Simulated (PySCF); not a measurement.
Geometry (Å), atoms numbered from 1 in this order:
```xyz
13

B     0.733    0.841   -1.714
Te    0.545    0.771    0.905
C     0.922   -1.338    0.936
C    -1.583    0.567    0.759
H     0.458   -1.770    0.040
H     0.516   -1.781    1.853
H     2.010   -1.478    0.897
H    -1.797   -0.062   -0.114
H    -1.986    0.129    1.680
H    -1.997    1.572    0.605
F     2.054    0.728   -1.890
F     0.161    2.025   -1.969
F    -0.007   -0.256   -1.966
```

Theory: PBE0-D3(BJ)/def2-SVP structure, B3LYP/pcSseg-1 (def2-TZVP on Te) with gauge-including orbitals, in PySCF 2.14.0 with density-fitted response routines (scalar relativity only through the core potential, a single conformation, equivalent nuclei averaged, in vacuum).

Shifts are taken against calculated references (same method and geometry level): $^{13}$C (σref 179.24) and $^{1}$H (σref 31.38) vs TMS; $^{11}$B (σref 97.83) vs BF3·OEt2; $^{19}$F (σref 171.94) vs CFCl3.

| atoms | nucleus | count | δ (ppm) |
| --- | --- | --- | --- |
| B1 | $^{11}$B | 1 | 6.0 |
| C3/C4 | $^{13}$C | 2 | ? |
| F11/F12/F13 | $^{19}$F | 3 | ? |
| H5/H6/H7/H8/H9/H10 | $^{1}$H | 6 | 1.62 |

Problem. Estimate the values marked ?.

Solution. 
- C3/C4: 8.2 ppm, carbon bonded to Te, 3 H
- F11/F12/F13: -122.7 ppm, fluorine bonded to B

Te is described by an effective core potential, so it has no shielding of its own here; spin–orbit effects on the atoms bonded to it, which can be large, are absent, and the values of these neighbours are rough. Shifts are as computed, not scaled to solution data. Of 1211 compounds with measured shifts, 218 miss one by over three times the rms of a fit or turn the order of signals round; such compounds aren't used in these exercises. The averaged F atoms aren't alike in the static structure (σ from 289 to 305 ppm); the average presumes fast exchange among these sites. Unscaled 19F shifts against computed CFCl3 carry errors that often reach 10 to 50 ppm.

The B3LYP/pcSseg-1 Te:def2-TZVP NMR shielding run behind this (13 atoms in its input) took 21 s (wall time) on one thread of Arm Neoverse V1, with a peak memory of 1 GiB. The host was shared, so the time is rough.
